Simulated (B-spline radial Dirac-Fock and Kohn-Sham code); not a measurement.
## The Kα2 (K-L2) line from U to Mt

Calculated with a radial atomic solver, using Dirac-Fock energy differences between relaxed states, corrected for Breit and QED terms. Free neutral atoms. Correlation energy is missing from these numbers.

The screening constant σ is defined by E = 0.7500·Ry·(Z − σ)², the hydrogen-like form of Moseley's law.

```
  Z  element  computed (eV)  tabulated (eV)      √E      σ
 92        U        94643.5         94654.0  307.64  -4.31
 93       Np        97063.3         97069.0  311.55  -4.53
 94       Pu        99514.8         99525.0  315.46  -4.75
 95       Am       102019.3        102030.0  319.40  -4.99
 96       Cm       104577.4        104590.0  323.38  -5.23
 97       Bk       107179.0        107185.0  327.38  -5.49
 98       Cf       109827.5        109831.0  331.40  -5.74
 99       Es       112528.3        112531.0  335.45  -6.01
100       Fm       115278.2        115285.0  339.53  -6.29
101       Md       118083.8        119088.0  343.63  -6.57
102       No       120943.9        120953.0  347.77  -6.87
103       Lr       123854.3        123867.0  351.93  -7.17
104       Rf       126826.9        126302.0  356.13  -7.48
105       Db       129858.1               –  360.36  -7.81
106       Sg       132949.8               –  364.62  -8.14
107       Bh       136103.4               –  368.92  -8.49
108       Hs              ?               ?       ?      ?
109       Mt       142595.8               –  377.62  -9.21
```

Q: Estimate the missing row, Hs.

A: Computed 139323.7 eV, √E = 373.26, σ = -8.85.

Tabulated energies: xraylib 4.2 line table, elements in their standard states.
